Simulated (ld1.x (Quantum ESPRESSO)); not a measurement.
Pseudopotential generation for bismuth: PAW, PBEsol, scalar-relativistic.

```
Element                 : bismuth (Bi)
Generator               : ld1.x (Quantum ESPRESSO) 7.5
Type                    : PAW
Functional              : PBEsol
Relativity              : scalar-relativistic
Frozen core             : [Xe] 4f14
Valence charge          : 15
Reference configuration : 5d10 6s2 6p3
Partial waves           : 6s (bound): rcut 1.40, rcutus 1.50 bohr; 6s channel at -0.6 Ry: rcut 1.40, rcutus 1.50 bohr; 6p (bound): rcut 2.40, rcutus 2.55 bohr; 6p channel at 0.55 Ry: rcut 2.40, rcutus 2.55 bohr; 5d (bound): rcut 1.50, rcutus 2.10 bohr; 5d channel at -0.85 Ry: rcut 1.50, rcutus 2.10 bohr
Local potential         : all-electron potential smoothed inside 1.15 bohr (lloc = -2)
Core correction         : Bessel-smoothed model core, default radius (core density twice the valence density)
Augmentation charge     : PSQ, inside the norm-conserving radii
```

All-electron outer shells of the reference configuration (PBEsol, scalar-relativistic, ld1.x):

| shell | level (eV) | outermost node (bohr) | outermost maximum (bohr) |
| --- | --- | --- | --- |
| 4f | -152.63 | – | 0.34 |
| 5p | -95.82 | 0.48 | 0.86 |
| 5d | -27.06 | 0.51 | 1.03 |
| 6s | -14.53 | 0.98 | 1.86 |
| 6p | -4.60 | 1.14 | 2.44 |

(1) Does this generation succeed?

Results:

(1) No. ld1.x (Quantum ESPRESSO) 7.5 stopped with "new_paw_hamiltonian: negative rho": the pseudo-density turned negative during the self-consistent test, most likely because a state had been found with a wrong node count and its wave set to zero before. Before that it printed "Warning: n=1, l=0 expected 0 nodes, found 1".

Cost: the run behind this lasted 0.77 s of wall time on one thread (processor not recorded).
